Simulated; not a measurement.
All-electron atom: neutral iron in [Ar] 3d6 4s2. All-electron calculation, non-relativistic Kohn-Sham, r2SCAN, spin-polarised, spherical densities, point nucleus; open shells are filled with parallel spins first; meta-GGA in the generalised Kohn-Sham scheme. Program: a radial shooting solver on a logarithmic mesh with Libxc functionals.

Local quantities along the radius. ELF = 1/(1 + alpha^2) is the electron localisation function; alpha = (tau - tau_W)/tau_unif compares the Pauli kinetic energy density with that of the uniform gas (summed over spins); r v_xc is r times the local exchange-correlation potential of spin up (hartree bohr, multiplicative part alone).

r (bohr)    ELF    alpha   r v_xc
0.003838  1.000  0.01646  -0.1273
0.005038  1.000  0.01791  -0.1548
0.006613  1.000  0.02000  -0.1891
0.008681  0.999  0.02313  -0.2313
0.01139   0.999  0.02803  -0.2822
0.01508   0.999  0.03639  -0.3436
0.01979   0.997  0.05085  -0.4112
0.02597   0.994  0.07879  -0.4846
0.03409   0.981   0.1388  -0.5622
0.04511   0.923   0.2889  -0.6458
0.05921   0.700   0.6545  -0.6452
0.07772   0.359    1.336  -0.5401
0.102     0.288    1.571  -0.6913
0.1339    0.523   0.9554  -0.8448
0.1772    0.778   0.5349  -0.9971
0.2325    0.819   0.4703   -1.061
0.3052    0.568   0.8719  -0.9048
0.4006    0.176    2.160  -0.8598
0.5301    0.400    1.225   -1.106
0.6958    0.756   0.5688   -1.328
0.9133    0.771   0.5454   -1.318
1.199     0.574   0.8615   -1.175
1.574     0.254    1.715  -0.8735
2.082     0.187    2.085  -0.8204
2.733     0.438    1.133  -0.8043
3.587     0.735   0.6005  -0.7901
4.708     0.840   0.4366  -0.6149
6.23      0.787   0.5205  -0.1966
8.177     0.436    1.138   0.6622
10.73     0.033    5.437    1.730

On this mesh the ELF has minima near r = 0.089, 0.40, 1.8 bohr, which separate the shells, and maxima near 0.20 (0.82), 0.80 (0.79), 4.7 (0.84).

The run behind this took 0.22 s on one thread (processor not recorded).
